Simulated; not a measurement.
Results of a calculation; reference values are marked as such.
Ag II, 46 electrons, occupied as [Ar] 3d10 4s2 4p5 4d10 5p1 (not the ground configuration). Level of theory: scalar-relativistic Kohn-Sham, PBE, spin-polarised, spherical densities, finite nucleus; open shells are filled with parallel spins first (spin-orbit coupling, left out, can overturn this in heavy ions); Fermi nuclear charge, rms radius 4.5454 fm (a radial shooting solver on a logarithmic mesh with Libxc functionals).

Radial electron density D(r) = 4 pi r^2 rho(r):

r (bohr),D(r) (e/bohr),spin D(r)
0.002577,6.359,0.0000250
0.003464,10.20,0.0000633
0.004658,15.89,0.000167
0.006212,23.59,0.000438
0.008352,33.65,0.00118
0.01123,44.87,0.00315
0.0151,54.79,0.00811
0.02014,59.91,0.0193
0.02707,58.44,0.0432
0.0364,53.06,0.0859
0.04855,52.44,0.142
0.06527,62.68,0.182
0.08775,75.01,0.146
0.118,71.24,0.0358
0.1574,55.30,0.0304
0.2116,52.61,0.279
0.2844,60.96,0.422
0.3824,47.74,0.0946
0.5101,23.33,0.125
0.6858,16.66,1.04
0.922,18.35,1.41
1.24,12.57,0.717
1.653,5.570,0.251
2.223,1.893,0.295
2.989,0.6708,0.356
3.986,0.2720,0.236
5.359,0.07939,0.0778
7.205,0.01127,0.0113
9.687,0.0005247,0.000525

D(r) has 4 maxima, at r = 0.0218, 0.0966, 0.289, 0.872 bohr, and minima at 0.0431, 0.189, 0.648 bohr, inside which lie 2.00, 11.21, 29.02 electrons.

The calculation behind this took 0.21 s of wall time on one thread (processor not recorded).
